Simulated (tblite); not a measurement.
Compound: C7H6FO (doublet state).
Numbering: `[OH:1][CH2:2][c:3]1[c:4][cH:5][cH:6][cH:7][c:8]1[F:9]` (hydrogens: H10 on O1; H11, H12 on C2; H13 on C5; H14 on C6; H15 on C7)

Structure optimised with GFN2-xTB, isolated species. This method treats the open shell by occupation alone, without spin polarisation.

Task: Give the optimised bond lengths and angles.

Result: 
```tsv
bond	length (Å)
O1–C2	1.404
C2–C3	1.514
C3–C4	1.366
C4–C5	1.362
C5–C6	1.394
C6–C7	1.383
C7–C8	1.382
C8–F9	1.356
C3–C8	1.398
O1–H10	0.965
C2–H11	1.102
C2–H12	1.092
C5–H13	1.078
C6–H14	1.080
C7–H15	1.079
```

A selection of angles:
```tsv
angle	degrees
C2–O1–H10	109.1
O1–C2–C3	113.5
O1–C2–H11	110.7
O1–C2–H12	106.0
C3–C2–H11	108.6
H11–C2–H12	108.7
C2–C3–C4	124.0
C2–C3–C8	121.3
C4–C3–C8	114.7
C3–C4–C5	126.3
C4–C5–C6	117.1
C4–C5–H13	122.1
C6–C5–H13	120.7
C5–C6–C7	120.0
C5–C6–H14	119.8
C7–C6–H14	120.1
C6–C7–C8	119.5
C6–C7–H15	121.3
C8–C7–H15	119.1
C7–C8–F9	119.0
C3–C8–C7	122.3
C3–C8–F9	118.7
```

Dihedral angles: O1–C2–C3–C4 -122° (anticlinal); H10–O1–C2–C3 -62° (synclinal). The mirror-image conformer, all signs reversed, is as good.

C3 (carbon bonded to 3 C) is planar (angles 124.0°, 121.3° and 114.7°, sum 360.0°, 0.00 Å off the plane of its three neighbours). C6 (carbon bonded to 2 C and H) is planar (angles 120.1°, 120.0° and 119.8°, sum 360.0°, 0.00 Å off the plane of its three neighbours). Of the pairs four or more bonds apart, those above aside, C8···H10 is among the closest relative to their van der Waals radii: 2.77 Å, 95 % of the sum of Bondi's values. The 6-membered ring C3–C4–C5–C6–C7–C8 has internal angles of 114.7° to 126.3° (sum 720°, against 720° for a flat polygon); it is planar, 0.00 Å rms from its mean plane, widest ring torsion 0°. The C–C distances run from 1.362 Å (C4–C5, aromatic) to 1.514 Å (C2–C3, drawn single), a spread of 0.152 Å. C7 (carbon bonded to 2 C and H) is planar (angles 121.3°, 119.5° and 119.1°, sum 360.0°, 0.00 Å off the plane of its three neighbours). H10 on O1 lies 2.26 Å from F9, 5 bonds away (angle at H 125°; Bondi radii sum to 2.67 Å).

Point group: C1 (no symmetry element, even within 0.4 Å). Its GFN2-xTB frequencies are all real (lowest 65 cm⁻¹). Torsions: H–O1–C2–C3 -62°, O1–C2–C3–C4 -122°.

These are computed values.

Wall times with 15 atoms in the input: GFN2-xTB harmonic vibrations run, 0.44 s; GFN2-xTB geometry optimisation, 0.61 s. They ran on one thread of Arm Neoverse V1. Each time covers all that its run computed. The hosts were shared with other jobs.
